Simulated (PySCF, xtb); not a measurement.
In(H)2(F)(OH2) (FH4InO), SMILES O.[F][InH2] (of its parts, which are bonded in the computed structure), neutral, multiplicity 1.

Harmonic wavenumbers (cm⁻¹) from GFN2-xTB in xtb at its own minimum, in rising order: 134, 163, 186, 221, 311, 339, 394, 430, 513, 558, 1463, 1635, 1706, 3414, 3526.

### Question
What does B3LYP-D3(BJ)/def2-SVP (PySCF 2.14.0) give at its own minimum? (The exact figures need the calculation; the answer reports its results.)

### Answer
236, 262, 286, 402, 411, 516, 556, 582, 594, 938, 1622, 1806, 1832, 3316, 3833. Paired by order, the mean absolute difference is 160 cm⁻¹ and the zero-point energies are 21.4 and 24.6 kcal/mol.
